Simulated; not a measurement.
`[CH3][Al]([NH2])[AlH2]` + `CSS` → `CCSS` + `[NH2][AlH][AlH2]`  (formal exchange of groups at a C–Al bond)

Computed with an electronic-structure code on PBE0-D4/def2-TZVP structures; ΔE is electronic, products minus reactants. CCSD(T)/CBS is the MP2 limit (def2-TZVPP, def2-QZVPP) plus CCSD(T) − MP2 in def2-TZVPP, frozen cores. Functionals use def2-TZVPP. B3LYP here is the variant with VWN-RPA as its local correlation; programs differ in this. Each species was taken in one conformer, which may not be the lowest.

Problem. Is it downhill or uphill in electronic energy at CCSD(T)/CBS, and by how much? (An estimate is asked.)

Solution. Computed: Uphill: ΔE = +8.8 kcal/mol.

Problem. What do these levels give: B3LYP-D4, CAM-B3LYP-D4, ωB97M-V, HF/def2-TZVPP, MP2/def2-TZVPP, CCSD/CBS(def2)? (Estimate.)

Solution. The program gave: B3LYP-D4 8.9, CAM-B3LYP-D4 8.7, ωB97M-V 9.2, HF/def2-TZVPP 8.0, MP2/def2-TZVPP 8.7, CCSD/CBS(def2) 8.8 kcal/mol.

Largest T1 diagnostic among the species: 0.012.

Leaving LDA and LC-ωPBE aside and taking each functional with its dispersion term where it has one, the values, not all of them listed here, spread over 2.5 kcal/mol, from B97M-V to r2SCAN-D4. LDA lies −1.8 kcal/mol from PBE without D4. The D4 term adds −0.9 kcal/mol with B3LYP and −0.4 kcal/mol with PBE0; it sums over pairs of atoms, weighted by their polarisabilities, and B3LYP, whose exchange is more repulsive, gets the larger term. At CCSD(T), def2-SVP lies −3.7 kcal/mol from the extrapolated value and def2-TZVPP −0.3 kcal/mol.

Wall times of runs on species here (7 to 11 atoms): CCSD(T)/def2-SVP single point (4 runs), 1 to 4.1 s each; B3LYP-D4/def2-TZVPP single point (4 runs), 2.9 to 7 s each; wB97M-V/def2-TZVPP single point (4 runs), 8 to 17 s each; PBE0-D4/def2-TZVP vibrational analysis (4 runs), 57 s to 3.1 min each. They ran on 2 threads of Arm Neoverse V1 or Arm Neoverse V2 (where recorded). Some hosts were shared with other jobs. The program was a development build.
